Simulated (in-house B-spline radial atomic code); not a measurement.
Whole-atom quantities along the 86-electron series, configuration [Xe] 4f14 5d10 6s2 6p6. Computed with a B-spline radial code for spherical atoms: non-relativistic Hartree-Fock, average of the configuration, point nuclei.

This level leaves out relativity, spin-orbit splitting included, which matters for heavy ions.

| ion | Z | E/Z² (Eh) | Σ<r²> (bohr²) | n(0)/Z³ (bohr⁻³) | Lamb diamagnetic shielding (ppm) | repulsion over attraction |
| --- | --- | --- | --- | --- | --- | --- |
| Rn | 86 | -2.9566 | 81.24 | 0.71987 | 10728.2 | 0.15861 |
| Fr+ | 87 | -2.9694 | 70.014 | 0.72019 | 10890.6 | 0.15787 |
| Ra2+ | 88 | -2.9822 | 62.052 | 0.72051 | 11052.6 | 0.15707 |
| Ac3+ | 89 | ? | ? | ? | ? | ? |
| Th4+ | 90 | ? | ? | ? | ? | ? |
| Pa5+ | 91 | -3.0193 | 46.968 | 0.72144 | 11536.4 | 0.15449 |
| U6+ | 92 | -3.0313 | 43.516 | 0.72175 | 11697.2 | 0.15359 |

Task: Fill in the row of Ac3+.

Result: E/Z² (Eh): -2.9947; Σ<r²> (bohr²): 55.945; n(0)/Z³ (bohr⁻³): 0.72083; Lamb diamagnetic shielding (ppm): 11214.1; repulsion over attraction: 0.15624.

Task: Fill in the row of Th4+.

Result: E/Z² (Eh): -3.0071; Σ<r²> (bohr²): 51.037; n(0)/Z³ (bohr⁻³): 0.72114; Lamb diamagnetic shielding (ppm): 11375.4; repulsion over attraction: 0.15538.

Task: With what power of Z does the column «Σ<r²> (bohr²)» change over this range?

Result: A fit of the logarithm of its size against log Z from Z = 86 to 92 has slope -9.12. Unscreened non-relativistic hydrogenic orbitals would give -2.

Run times: 7 timed runs behind this took 0.09 to 0.2 s of wall time each (median 0.1 s), on one thread (processor not recorded).
